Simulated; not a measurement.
Reactions of CH₇FGeO₂Si (`[OH][GeH2][CH2][SiH](O)F`).

Program: an electronic-structure code. Geometries: PBE0-D4/def2-TZVP. ΔE: electronic, gas phase. CCSD(T)/CBS adds triple-zeta CCSD(T) − MP2 to the extrapolated MP2 energy (def2 sets, frozen cores). This one scheme is used for every species. Elements past krypton have def2 core potentials. For Ge, I outer-core shells are correlated without core-valence functions, which leaves a few kJ/mol of doubt a bond. Scalar relativity is left out up to krypton. One conformer a species, not always the lowest.

```tsv
reaction	CCSD(T)/CBS(def2) (eV)
`[OH][GeH2][CH2][SiH](O)F` → `[GeH2]` + `OC[SiH](O)F`	?
`[OH][GeH2][CH2][SiH](O)F` + `C[SiH](O)O` → `C[SiH](O)[O][GeH2][OH]` + `C[SiH](O)F`	-0.43
`[OH][GeH2][CH2][SiH](O)F` + `O[Si](O)(Cl)Cl` → `[OH][GeH2][CH2][SiH](O)Cl` + `O[Si](O)(F)Cl`	-0.01
`[OH][GeH2][CH2][SiH](O)F` + HI → `[OH][GeH2][I]` + `C[SiH](O)F`	-0.72
`[OH][GeH2][CH2][SiH](O)F` + `O[SiH3]` → `[OH][GeH2][O][SiH3]` + `C[SiH](O)F`	-0.38
`[OH][GeH2][CH2][SiH](O)F` + `BC[SiH2]O` → `O[SiH2][CH2][GeH2][OH]` + `BC[SiH](O)F`	0.03
`[OH][GeH2][CH2][SiH](O)F` + `O[Si@@H](Cl)[Si@@H](O)Cl` → `O[Si@H](Cl)[Si@@H](O)F` + `[OH][GeH2][CH2][SiH](O)Cl`	0.13
`[OH][GeH2][CH2][SiH](O)F` + `[F][GeH2][Cl]` → `[OH][GeH2][GeH2][F]` + `O[SiH](F)CCl`	?
`[OH][GeH2][CH2][SiH](O)F` + H₂ → `C[SiH](O)F` + `[OH][GeH3]`	0.06
`[OH][GeH2][CH2][SiH](O)F` + H₂ → `O[SiH2][CH2][GeH2][OH]` + H–F	?
```

Task: Fill in the missing values. (Estimate.)

Result: the program gave: `[OH][GeH2][CH2][SiH](O)F` → `[GeH2]` + `OC[SiH](O)F`: +3.42 eV; `[OH][GeH2][CH2][SiH](O)F` + `[F][GeH2][Cl]` → `[OH][GeH2][GeH2][F]` + `O[SiH](F)CCl`: +1.62 eV; `[OH][GeH2][CH2][SiH](O)F` + H₂ → `O[SiH2][CH2][GeH2][OH]` + H–F: +1.48 eV.

Largest T1 diagnostic: 0.012, for `[OH][GeH2][GeH2][F]`.

Wall-clock times of runs on species here (2 to 14 atoms): PBE0-D4/def2-TZVP relaxation (24 runs), 0.15 to 74 s each on 2 to 4 threads, plus one NVIDIA H100 GPU for 6 of the runs; PBE0-D4/def2-TZVP vibrational analysis (16 runs), 0.15 s to 3.6 min each on 2 to 4 threads. They ran on various AMD EPYC, Arm Neoverse and Intel Xeon processors (where recorded). Some hosts and some GPUs were shared with other jobs. The program was a development build.
